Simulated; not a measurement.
Task: Coulomb parameter of the 4f shell of the gadolinium ion Gd2+ in the model configuration [Xe] 4f6 5d1 6p1, as a second difference U = [E(n + 1) + E(n - 1) - 2 E(n)] / (1)^2 with all orbitals relaxed. "Bare": the charge of the atom changes with n. "Screened": the 6p shell takes up the change at fixed total charge, which measures U(4f,4f) + U(6p,6p) - 2 U(4f,6p). All-electron calculation, Dirac Kohn-Sham, PBEsol, spin-unpolarised, spherical densities, finite nucleus; open shells are shared between the two j in proportion to 2j + 1; Fermi nuclear charge, rms radius 5.1569 fm. Program: a radial shooting solver on a logarithmic mesh with Libxc functionals. Estimate both.

Result: U(bare) = 18.446 eV, U(screened by 6p) = 9.414 eV.

Time and hardware: 5 timed runs behind this needed 0.13 to 0.15 s of wall time each (median 0.14 s), on one thread (processor not recorded).
